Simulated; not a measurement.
Results of a calculation; reference values are marked as such.
Ne IV, configuration [He] 2s2 2p3 (the NIST ground configuration). Code: a radial shooting solver on a logarithmic mesh with Libxc functionals. Model: scalar-relativistic Kohn-Sham, exchange-only PBE, spin-polarised, spherical densities, point nucleus; open shells are filled with parallel spins first.

Unscreened Slater integrals over Kohn-Sham orbitals (hartree). They are taken over the spin-up orbitals.

\begin{tabular}{lr}
integral & value \\ \hline
F0(2p,2p) & 1.2315 \\
F2(2p,2p) & 0.57125 \\
F0(2p,2s) & 1.1809 \\
G1(2p,2s) & 0.70923 \\
F0(2p,1s) & 1.7225 \\
G1(2p,1s) & 0.23069 \\
F0(2s,2s) & 1.1480 \\
F0(2s,1s) & 1.6193 \\
G0(2s,1s) & 0.13343 \\
F0(1s,1s) & 5.9604 \\
\end{tabular}

Derived for the open shells (J is the average intra-shell exchange parameter used in DFT+U). 2p: J = F2/5 = 0.1143 hartree.

The calculation behind this took 0.07 s on one thread (processor not recorded).
